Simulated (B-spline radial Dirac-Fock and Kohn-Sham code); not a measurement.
# Elastic scattering of 5 keV electrons by the free nobelium atom

Method: relativistic (Dirac) partial waves in the static field of the Dirac-Fock atom with Furness-McCarthy exchange, without polarisation or absorption potentials. Computed with a radial atomic solver.

| θ (°) | dσ/dΩ (Å²/sr) | Sherman function |
| --- | --- | --- |
| 0 | 109 | 0.000 |
| 1 | 88.2 | 0.000 |
| 2 | 53.4 | 0.000 |
| 3 | 30.7 | 0.000 |
| 5 | 11.8 | 0.000 |
| 7 | 5.21 | 0.001 |
| 10 | 1.84 | 0.003 |
| 15 | 0.580 | 0.002 |
| 20 | 0.272 | -0.008 |
| 25 | 0.151 | -0.023 |
| 30 | 0.0922 | -0.026 |
| 40 | 0.0433 | 0.035 |
| 50 | 0.0235 | 0.113 |
| 60 | 0.0134 | 0.047 |
| 70 | 0.00916 | -0.185 |
| 80 | 0.00871 | -0.249 |
| 90 | 0.00947 | -0.078 |
| 100 | 0.00899 | 0.136 |
| 110 | 0.00637 | 0.352 |
| 120 | 0.00300 | 0.546 |
| 130 | 0.00198 | -0.121 |
| 140 | 0.00621 | -0.384 |
| 150 | 0.0162 | -0.231 |
| 160 | 0.0292 | -0.127 |
| 170 | 0.0402 | -0.057 |
| 180 | 0.0445 | 0.000 |

**Question.** What integrated cross sections go with this distribution?

**Answer.** The total elastic cross section is 1.52 Å², the first transport cross section 0.153 Å² and the second, weighted with (3/2) sin²θ, 0.183 Å². The mean deflection is ⟨1 − cos θ⟩ = 0.101, and 3.9 % of the collisions scatter beyond 90°.

On this grid of angles the cross section has minima near 80°, 130°.

Phase shifts modulo π (rad) for κ = −1 to −5: 0.264, 1.236, -0.444, 1.283, 0.192.
